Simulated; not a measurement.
Cm17+, configuration [Xe] 4f14 5d10 6s1. All-electron calculation, Dirac Kohn-Sham, relativistic LDA (MacDonald-Vosko exchange, VWN5 correlation), spin-unpolarised, spherical densities, finite nucleus; Fermi nuclear charge, rms radius 5.8153 fm. Program: a radial shooting solver on a logarithmic mesh with Libxc functionals.

Spin-orbit splittings of the eigenvalues, e(l+1/2) - e(l-1/2), with zeta = 2 splitting/(2l+1) and mean radii in bohr:

shell  occ.  splitting (eV)  zeta (eV)  <r> j=l-1/2  <r> j=l+1/2
2p        6            4661       3107      0.04278      0.05350
3p        6            1088      725.2       0.1297       0.1489
3d       10           216.7      86.70       0.1280       0.1336
4p        6           291.2      194.1       0.2967       0.3340
4d       10           53.23      21.29       0.3284       0.3393
4f       14           14.52      4.149       0.3234       0.3286
5p        6           76.84      51.23       0.6246       0.6951
5d       10           12.53      5.013       0.7463       0.7671

The calculation behind this took 0.17 s (wall time) on one thread (processor not recorded).
